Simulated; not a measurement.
Reactions of H$_{6}$O$_{2}$Si$_{2}$Sn (`[SiH3][O][Sn][O][SiH3]`).

Calculated with an electronic-structure code (gas phase, PBE0-D4/def2-TZVP geometries, no zero-point term in ΔE). CBS: MP2 limit from def2 TZ/QZ plus the TZ coupled-cluster correction, frozen cores. Elements past krypton have def2 core potentials. For In, Sn, Te outer-core shells are correlated without core-valence functions, which leaves a few kJ/mol of doubt a bond. Each species was taken in one conformer, which may not be the lowest.

Problem. Order these by ΔE at CCSD(T)/CBS, lowest first. (Estimate.)
A. `[SiH3][O][Sn][O][SiH3]` + `[OH][In]([Cl])[O][SiH3]` → `[SiH3][O][In]([Cl])[O][SiH3]` + `[OH][Sn][O][SiH3]`
B. `[SiH3][O][Sn][O][SiH3]` + `C=C(O)F` → `C=C(F)O[SiH3]` + `[OH][Sn][O][SiH3]`
C. `[SiH3][O][Sn][O][SiH3]` + `CC(C)=N` → `CC(C)=N[SiH3]` + `[OH][Sn][O][SiH3]`
D. `[SiH3][O][Sn][O][SiH3]` + `ClC[TeH]` → `[SiH3][Te]CCl` + `[OH][Sn][O][SiH3]`
E. `[SiH3][O][Sn][O][SiH3]` + `CC(C)Cl` → `[SiH3][O][Sn][Cl]` + `CC(C)O[SiH3]`
F. `[SiH3][O][Sn][O][SiH3]` + `[CH2]1[NH][AlH]1` → `[SiH3][N]1[CH2][AlH]1` + `[OH][Sn][O][SiH3]`

Solution. E (-20.7 kJ/mol), A (+4.0 kJ/mol), B (+19.9 kJ/mol), F (+34.2 kJ/mol), D (+44.7 kJ/mol), C (+78.2 kJ/mol).

Largest T1 diagnostic: 0.016, for `[OH][Sn][O][SiH3]`.

Wall times of runs on species here: PBE0-D4/def2-TZVP vibrational analysis (12 runs), 42 s to 4.8 min each. They ran on 2 to 4 threads of various AMD EPYC, Arm Neoverse and Intel Xeon processors (where recorded), plus one NVIDIA H100 GPU for one of the runs. Some shared hosts and GPUs; development build.
